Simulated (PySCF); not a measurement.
## Heteronuclear NMR

Structure with atom numbers: `[OH:1][SiH2:2]/[C:3](=[CH:4]/[CH2:5][F:6])[CH2:7][CH2:8][F:9]`; H(Xn) means a hydrogen on atom n.

- shieldings: GIAO PBE0/pcSseg-1
- GFN2-xTB structure
- code: PySCF 2.14.0 with density-fitted response routines
- no solvent, one conformer, averaged over atoms made equivalent by symmetry, fast rotation or ring inversion, relativity neglected

(1) What are the ¹⁹F shifts?

(2) Predict the ²⁹Si NMR data.

(3) What are the ¹⁷O shifts?

## Answers

(1) 
```
atoms                environment  σ (ppm)  δ (ppm)
   F9  fluorine on an sp3 carbon    413.9   -212.9
   F6  fluorine on an sp3 carbon    429.8   -227.2
```

Shieldings were converted by a linear fit to measured shifts: ¹⁹F (scatter 6.0 ppm rms, 7.0 ppm with the 5 outliers that the fit left out vs CFCl3, solution or neat liquid, with a term for F on sp3 carbon). Occasional misses reach two or three times the rms, and more in compound classes unlike the fitted ones.

On a 400 MHz spectrometer ¹⁹F resonates near 376.4 MHz, so 1 ppm is 376.4 Hz.

(2) 
```json
{"atoms": "Si2", "environment": "silicon bonded to C, O, 2 H", "σ (ppm)": "384.0", "δ (ppm)": "-35.7"}
```

Shieldings were converted by a linear fit to measured shifts: ²⁹Si (scatter 8.9 ppm rms, 25.8 ppm with the 6 outliers that the fit left out vs TMS, solution or neat liquid). A few per cent of atoms miss by over 2 rms, more outside the fitted compound classes.

On a 600 MHz spectrometer ²⁹Si resonates near 119.2 MHz, so 1 ppm is 119.2 Hz.

(3) 
| atoms | environment | σ (ppm) | δ (ppm) |
| --- | --- | --- | --- |
| O1 | oxygen bonded to Si, H | 328.8 | -32.8 |

Shieldings were converted by a linear fit to measured shifts: ¹⁷O (scatter 10.7 ppm rms, 12.2 ppm with the 3 outliers that the fit left out vs liquid water, solution or neat liquid). Occasional misses reach two or three times the rms, and more in compound classes unlike the fitted ones.

On a 500 MHz spectrometer ¹⁷O resonates near 67.8 MHz, so 1 ppm is 67.8 Hz.

The PBE0/pcSseg-1 NMR shielding run behind this (19 atoms in its input) needed 37 s (wall time) on one thread of Arm Neoverse V1, with a peak memory of 0.95 GiB. The host was shared with other jobs.
